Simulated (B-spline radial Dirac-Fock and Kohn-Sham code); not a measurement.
# Core-level shifts of dubnium with charge state

Model: multi-electron Dirac-Fock with separately optimised hole states, Breit and Lamb-shift corrections added in first order. Program: a radial B-spline solver. Each ion is free and in its tabulated ground configuration. Correlation energy is missing from these numbers.

Reference: Db⁷⁴⁺, [Ar] 3d10 4s2 4p1, with K (1s) 166028.4 eV, L1 (2s) 37075.7 eV, L2 (2p1/2) 36081.0 eV, M1 (3s) 13360.0 eV, M3 (3p3/2) 11033.8 eV, Kα1 (K-L3) 137461.0 eV, Kβ1 (K-M3) 154994.6 eV. Shifts from it, in eV (a dash: the subshell is empty, belongs to an open shell averaged over j, or its hole state is left out as unreliable):

```tsv
ion	configuration	K (1s)	L1 (2s)	L2 (2p1/2)	M1 (3s)	M3 (3p3/2)	Kα1	Kβ1
Db⁷⁵⁺	[Ar] 3d10 4s2	+156.6	+138.9	+141.5	+120.2	+117.3	+19.42	+39.30
Db⁷⁶⁺	[Ar] 3d10 4s1	+314.1	+277.2	+288.3	–	+239.8	+34.79	+74.35
Db⁷⁷⁺	[Ar] 3d10	+480.1	+421.5	+436.0	+363.8	+363.0	+57.64	+117.15
Db⁷⁸⁺	[Ar] 3d9	?	?	?	?	?	?	?
Db⁷⁹⁺	[Ar] 3d8	+1009.2	+934.2	+956.1	+755.3	+733.8	+78.55	+275.36
Db⁸⁰⁺	[Ar] 3d7	+1277.5	+1193.9	+1219.7	+953.0	+921.2	+89.53	+356.31
Db⁸¹⁺	[Ar] 3d6	+1548.5	+1455.9	+1485.7	+1152.0	+1110.0	+100.87	+438.51
```

Problem. Give the missing shifts for Db⁷⁸⁺.

Solution. K (1s) +743.4, L1 (2s) +676.7, L2 (2p1/2) +694.9, M1 (3s) +558.9, M3 (3p3/2) +547.7, Kα1 +67.92, Kβ1 +195.64 (eV).

Over this range K (1s) moves by +1548.5 eV and Kα1 by +100.9 eV: a line is a difference of two levels that shift in the same direction.

Values without a named source are computed, but for edge energies of neutral atoms, which are taken from tables.
